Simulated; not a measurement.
The gradient vanishes at this geometry of CH5NSi2 (point group Cs).

```xyz
9

Si     0.3979     0.6243     0.0255
N      1.7055    -0.4831    -0.0081
Si     2.8880    -1.5017    -0.0382
C     -1.2392    -0.2703    -0.0175
H      0.4972     1.5420    -1.1442
H      0.4830     1.4522     1.2614
H     -1.3358    -0.9391     0.8408
H     -1.3291    -0.8667    -0.9282
H     -2.0677     0.4424     0.0085
```
Charge 0, spin multiplicity 1.

**Question.** A frequency calculation with PBE0-D3(BJ)/def2-TZVP, restricted as run follows. What does it show?

**Answer.** Minimum. Harmonic wavenumbers (cm⁻¹): 104, 140, 187, 281, 497, 559 (the lowest ones). The finite-difference Hessian keeps the D3 coordination weights fixed.
